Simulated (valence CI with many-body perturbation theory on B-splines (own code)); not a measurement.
## Level structure of Cm⁶⁺

Method: relativistic CI+MBPT: four valence electrons over a frozen Dirac-Fock core [Rn], a basis of 8 s, 8 p, 9 d, 9 f, 6 g, 3 h, 2 i functions for each j, with the one-electron correlation potential Σ1 (screened to all orders), the two-electron term Σ2, the three-electron term Σ3, Breit, model QED; the open f shell's mean field enters the energy denominators; selected single and double excitations, second order for the rest, scaled by the run's own slope (own B-spline code, finite nucleus).

With an open or low-lying f shell, different configurations can be misplaced against each other by up to about 5,000 cm⁻¹. No measured spectrum was set against this ion. As an estimate, terms of the open shell hold to a few per cent of their energy, and close levels can change places. Core correlation moves these levels by up to 5000 cm⁻¹, and in measured spectra 5 to 20 % of such shifts remained as error; rates that hang on mixing are uncertain with them. Among the levels kept, up to 370 cm⁻¹ of a level comes from second order outside the variational space, and about a tenth of that is noise between levels of different J, which matters for small intervals. Only levels of the ground parity were solved; by the run's estimate the other parity begins above the list, which can be wrong where configurations are misplaced.

Levels 1 to 45 of 64, with energies above the lowest level, (5f5/2^4) J=4. "Leading %" is the weight of the configuration and term that name the level; weights of strongly mixed levels are sums over their largest components and can fall short. In the jj column 3d3/2^4 stands for four electrons in 3d with j = 3/2. Lifetimes count E1, E2, E3, M1 and M2 decay at the calculated energies, and are blank where another channel may lead or the interval is too uncertain; long ones can be off by a factor of two.

| No. | Configuration | Term | J | E (cm⁻¹) | Leading % | Leading jj | Lifetime |
| --- | --- | --- | --- | --- | --- | --- | --- |
| 1 | 5f⁴ | ⁵I | 4 | 0.0 | 73 | 5f5/2^4 (68 %) |  |
| 2 | 5f⁴ | ⁵I | 5 | 7490 | 87 | 5f5/2^3 5f7/2 (83 %) | 46.2 ms |
| 3 | 5f⁴ | ³F | 2 | 10722 | 25 | 5f5/2^4 (87 %) | 2780 s |
| 4 | 5f⁴ | ⁵I | 6 | 13229 | 80 | 5f5/2^2 5f7/2^2 (49 %) | 88.4 ms |
| 5 | 5f⁴ | ⁵F | 1 | 15105 | 76 | 5f5/2^3 5f7/2 (90 %) | 331 ms |
| 6 | 5f⁴ | ³G | 4 | 16072 | 26 | 5f5/2^3 5f7/2 (66 %) | 30.7 ms |
| 7 | 5f⁴ | ⁵I | 7 | 17229 | 55 | 5f5/2^3 5f7/2 (54 %) | 355 ms |
| 8 | 5f⁴ | ⁵G | 2 | 18145 | 52 | 5f5/2^3 5f7/2 (86 %) | 146 ms |
| 9 | 5f⁴ | ⁵F | 3 | 18184 | 59 | 5f5/2^3 5f7/2 (85 %) | 107 ms |
| 10 | 5f⁴ | ⁵S | 2 | 19336 | 48 | 5f5/2^3 5f7/2 (68 %) | 276 ms |
| 11 | 5f⁴ | ⁵G | 3 | 19413 | 59 | 5f5/2^3 5f7/2 (94 %) | 51.6 ms |
| 12 | 5f⁴ | ³K | 8 | 20384 | 34 | 5f5/2^3 5f7/2 (63 %) | 1.39 s |
| 13 | 5f⁴ | ³G | 5 | 23892 | 30 | 5f5/2^3 5f7/2 (60 %) | 56.1 ms |
| 14 | 5f⁴ | ³K | 6 | 24336 | 74 | 5f5/2^2 5f7/2^2 (60 %) | 16.7 ms |
| 15 | 5f⁴ | ⁵F | 4 | 25077 | 61 | 5f5/2^2 5f7/2^2 (65 %) | 45.8 ms |
| 16 | 5f⁴ | ³L | 7 | 26138 | 50 | 5f5/2^2 5f7/2^2 (41 %) | 24.9 ms |
| 17 | 5f⁴ | ⁵D | 0 | 27284 | 64 | 5f5/2^4 (73 %) | 4.82 s |
| 18 | 5f⁴ | ³M | 8 | 28507 | 41 | 5f5/2^2 5f7/2^2 (41 %) | 40.8 ms |
| 19 | 5f⁴ | ⁵G | 4 | 28853 | 53 | 5f5/2^2 5f7/2^2 (83 %) | 12.6 ms |
| 20 | 5f⁴ | ⁵F | 2 | 29763 | 24 | 5f5/2^2 5f7/2^2 (77 %) | 17.0 ms |
| 21 | 5f⁴ | ³G | 3 | 30538 | 59 | 5f5/2^2 5f7/2^2 (88 %) | 17.4 ms |
| 22 | 5f⁴ | ⁵F | 5 | 30672 | 41 | 5f5/2^2 5f7/2^2 (54 %) | 55.6 ms |
| 23 | 5f⁴ | ⁵D | 1 | 31438 | 56 | 5f5/2^3 5f7/2 (48 %) | 34.6 ms |
| 24 | 5f⁴ | ¹D | 2 | 32332 | 37 | 5f5/2^2 5f7/2^2 (70 %) | 19.1 ms |
| 25 | 5f⁴ | ³P | 1 | 32853 | 52 | 5f5/2^2 5f7/2^2 (46 %) | 37.9 ms |
| 26 | 5f⁴ | ³I | 5 | 32987 | 49 | 5f5/2^2 5f7/2^2 (58 %) | 24.3 ms |
| 27 | 5f⁴ | ³F | 4 | 33202 | 39 | 5f5/2^2 5f7/2^2 (56 %) | 35.7 ms |
| 28 | 5f⁴ | ⁵D | 3 | 33881 | 35 | 5f5/2^2 5f7/2^2 (76 %) | 49.8 ms |
| 29 | 5f⁴ | ⁵G | 6 | 34609 | 66 | 5f5/2^2 5f7/2^2 (48 %) | 67.9 ms |
| 30 | 5f⁴ | ³H | 5 | 34677 | 56 | 5f5/2^2 5f7/2^2 (59 %) | 21.0 ms |
| 31 | 5f⁴ | ³P | 0 | 34962 | 96 | 5f5/2^2 5f7/2^2 (94 %) | 84.9 ms |
| 32 | 5f⁴ | ⁵D | 2 | 36157 | 55 | 5f5/2^2 5f7/2^2 (73 %) | 21.2 ms |
| 33 | 5f⁴ | ³L | 8 | 36340 | 65 | 5f5/2^2 5f7/2^2 (91 %) | 44.9 ms |
| 34 | 5f⁴ | ³M | 9 | 36614 | 64 | 5f5/2^2 5f7/2^2 (98 %) | 35.6 ms |
| 35 | 5f⁴ | ³F | 2 | 36757 | 34 | 5f5/2^2 5f7/2^2 (74 %) | 18.1 ms |
| 36 | 5f⁴ | ³F | 4 | 36892 | 44 | 5f5/2^3 5f7/2 (50 %) | 32.5 ms |
| 37 | 5f⁴ | ³I | 6 | 37859 | 57 | 5f5/2^2 5f7/2^2 (80 %) | 59.4 ms |
| 38 | 5f⁴ | ³K | 7 | 38672 | 45 | 5f5/2 5f7/2^3 (67 %) | 10.4 ms |
| 39 | 5f⁴ | ³I | 7 | 40271 | 52 | 5f5/2^2 5f7/2^2 (77 %) | 35.4 ms |
| 40 | 5f⁴ | ⁵D | 3 | 40509 | 38 | 5f5/2^2 5f7/2^2 (60 %) | 65.2 ms |
| 41 | 5f⁴ | ³M | 8 | 40670 | 33 | 5f5/2 5f7/2^3 (46 %) | 13.8 ms |
| 42 | 5f⁴ | ³H | 6 | 40853 | 58 | 5f5/2^2 5f7/2^2 (60 %) | 21.9 ms |
| 43 | 5f⁴ | ³G | 4 | 41654 | 49 | 5f5/2^2 5f7/2^2 (48 %) | 15.2 ms |
| 44 | 5f⁴ | ³H | 4 | 43197 | 34 | 5f5/2^2 5f7/2^2 (70 %) | 19.7 ms |
| 45 | 5f⁴ | ³F | 3 | 43697 | 65 | 5f5/2^2 5f7/2^2 (49 %) | 15.1 ms |

Where two levels of one J and parity lie close, their mixing, g and order are uncertain.

The ionisation energy to 5f³ ⁴I°9/2 of the next ion comes out as 90.516 eV (NIST: 97 ± 5 eV (theoretical)). All 64 levels together are meant to be complete up to 53351 cm⁻¹.

Timing: the calculation behind this took 9.4 min (wall time) on one thread of Intel Xeon at 2.3 GHz. The host was shared with other jobs.
